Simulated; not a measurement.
The structure below was handed to an optimiser as a first guess. [AsH3]+, start shape: T-shaped.

```xyz
4

As    -0.3783     0.0000     0.0000
H     -0.3783     0.0000     1.5132
H     -0.3783     0.0000    -1.5132
H      1.1349     0.0000     0.0000
```
Charge +1, spin multiplicity 2.

What does the optimisation end at, by frozen-core CCSD(T)/def2-TZVP, unrestricted?

After 6 energy evaluations the energy has fallen by 1.38 eV and the intended bonds are there, in a shape that is trigonal planar. The end point (D3h): first-order saddle, 625i cm⁻¹. The lowest imaginary mode moves mainly H2, H3, H4.
Displaced along the imaginary mode, the structure relaxes by a further 0.151 eV and now the bonds are those of the previous point, in a shape that is pyramidal, angles summing to 338° (now against before: another conformation or arrangement). The end point (C3v): minimum.

Final distances As1–H2 1.493 Å, As1–H3 1.493 Å, As1–H4 1.493 Å; angles at As1 113, 113, 113°.

At the end point <S²> of the reference = 0.76. Bonds are judged by distance (1.2 times the sum of covalent radii, 1.32 for bridging hydrogen, 1.5 where pieces are held stiffly; atoms across a flat four-ring of two O, N, S or halogen bridges, and doubly bridged s-block atoms, are not joined).
